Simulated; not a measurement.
Species: Nb16+. Configuration: [Ne] 3s1.5 3p6 3d7 4d0.5 (fractional occupations, a model configuration). All-electron calculation, scalar-relativistic Kohn-Sham, SCAN, spin-polarised, spherical densities, finite nucleus; open shells are filled with parallel spins first (spin-orbit coupling, left out, can overturn this in heavy ions); meta-GGA in the generalised Kohn-Sham scheme; Fermi nuclear charge, rms radius 4.324 fm. Program: a radial shooting solver on a logarithmic mesh with Libxc functionals.

Local quantities along the radius. ELF = 1/(1 + alpha^2) is the electron localisation function; alpha = (tau - tau_W)/tau_unif compares the Pauli kinetic energy density with that of the uniform gas (summed over spins); 4 pi r^2 rho is in e/bohr. tau is taken from the large components.

r (bohr),ELF,alpha,4 pi r^2 rho
0.002015,1.000,0.02181,2.659
0.002603,0.999,0.02267,4.130
0.003336,0.999,0.02414,6.243
0.004274,0.999,0.02649,9.278
0.005477,0.999,0.03012,13.50
0.007019,0.999,0.03578,19.09
0.008995,0.998,0.04484,26.08
0.01162,0.996,0.06065,34.34
0.01489,0.992,0.08830,42.33
0.01908,0.980,0.1417,48.67
0.02445,0.940,0.2534,51.56
0.03133,0.803,0.4960,50.16
0.04015,0.516,0.9688,46.06
0.05186,0.319,1.462,43.62
0.06646,0.376,1.288,47.48
0.08517,0.613,0.7948,56.65
0.1091,0.767,0.5512,62.79
0.1399,0.732,0.6048,57.31
0.1792,0.444,1.119,43.49
0.2315,0.278,1.613,35.50
0.2967,0.520,0.9614,38.86
0.3802,0.750,0.5769,39.75
0.4872,0.756,0.5680,27.97
0.6243,0.516,0.9677,12.19
0.8064,0.089,3.191,3.274
1.033,0.025,6.267,0.9405
1.324,0.020,6.975,0.3298
1.697,0.004,15.47,0.06630
2.175,0.000,73.63,0.004891

On this mesh the ELF has minima near r = 0.058, 0.23 bohr, which separate the shells, and maxima near 0.12 (0.78), 0.43 (0.78).

Run time: the calculation behind this took 0.13 s of wall time on one thread of AMD EPYC 7R43. The host was shared, so the time is rough.
